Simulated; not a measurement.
Computed with an electronic-structure code on PBE0-D4/def2-TZVP structures; ΔE is electronic, products minus reactants. CCSD(T)/CBS adds triple-zeta CCSD(T) − MP2 to the extrapolated MP2 energy (def2 sets, frozen cores). This one scheme is used for every species. Scalar relativity is left out up to krypton. One conformer a species, not always the lowest.

`C[SiH2]BS` + `[NH2][ZnH]` → `C[SiH2][NH][ZnH]` + `BS`  (cleavage of the Si–B bond)

```
             level  ΔE (kcal/mol)
       HF/def2-SVP          -24.6
SCS-MP2/def2-TZVPP          -21.3
```

(1) What does CCSD(T)/CBS give? (An estimate is asked.)

(2) What do rigid-rotor, harmonic-oscillator terms from PBE0-D4/def2-TZVP frequencies (298.15 K, 1 bar) make of the CCSD(T)/CBS value? (Estimate.)

Largest T1 diagnostic among the species: 0.016.

Answers

(1) The program gave: -19.1 kcal/mol. The listed levels differ from it by -5.5, -2.2 kcal/mol.

(2) Computed: ΔZPE = -0.6 kcal/mol, ΔH = -20.0 kcal/mol, ΔS = -6 J/(mol·K), ΔG = -19.6 kcal/mol. Modes under 50 cm⁻¹ make the entropy rough.

In def2-TZVPP, CCSD(T) changes the Hartree–Fock value by +3.8 kcal/mol (the triples alone add +0.5 kcal/mol) and MP2 by +2.4 kcal/mol. Leaving LDA and LC-ωPBE aside and taking each functional with its dispersion term where it has one, the values, not all of them listed here, spread over 6.3 kcal/mol, from BHLYP-D4 to PBE-D4. LDA lies −0.8 kcal/mol from PBE without D4.

Wall times of runs on species here (5 to 11 atoms): PBE-D4/def2-TZVPP single point (4 runs), 0.66 to 2.6 s each on 2 to 4 threads; CCSD(T)/def2-TZVPP single point (2 runs), 1.5 s to 4.4 min each on 2 threads. They ran on various AMD EPYC and Intel Xeon processors (where recorded). Some hosts were shared, and the program was a development build.
